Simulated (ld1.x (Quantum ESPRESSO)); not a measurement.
## Configuration tests for titanium (Ti) (RRKJ)

```json
{
  "Element": "titanium (Ti)",
  "Generator": "ld1.x (Quantum ESPRESSO) 7.5",
  "Type": "norm-conserving RRKJ (Kleinman–Bylander form)",
  "Functional": "PBEsol",
  "Relativity": "scalar-relativistic",
  "Frozen core": "[Ne]",
  "Valence charge": "12",
  "Reference configuration": "3s2 3p6 3d2 4s2 4p0",
  "Partial waves": "3s (bound): rc 1.60 bohr; 3d (bound): rc 1.80 bohr; 3p (bound): rc 1.80 bohr",
  "Local potential": "the p channel",
  "Core correction": "Bessel-smoothed model core inside 1.60 bohr",
  "rho0": "0.001"
}
```

Occupied shells without a wave of their own: 4s. They enter only through the test configuration that unscreens the potential, and ld1.x also counts them in the model core charge.

Energies are relative to the spin-unpolarised reference configuration 3s2 3p6 3d2 4s2 4p0; without spin polarisation the order of configurations can differ from experiment.

ld1.x takes every shell without a wave as core, so the model core holds the 4s electrons as well and exchange and correlation see them twice. This cancels in the reference configuration, but the file is broken for other ones, and its errors say nothing about a proper core correction.

```csv
valence configuration,charge,ΔE all-electron (eV),error AE − PS (meV)
3s2 3p6 3d2 4s1 4p0,+1,7.359,-105
3s2 3p6 3d2 4s0 4p0,+2,20.830,-697
3s2 3p6 3d1 4s0 4p0,+3,47.726,-858
3s2 3p6 3d2 4s0 4p1,+1,11.138,-33
3s2 3p6 3d1 4s2 4p0,+1,9.763,+6.0
3s2 3p5 3d2 4s2 4p0,+1,45.472,-154
3s2 3p6 3d2.5 4s1.5 4p0,0,0.350,+15
```

Run time: the run behind this took 2.1 s of wall time on one thread (processor not recorded).
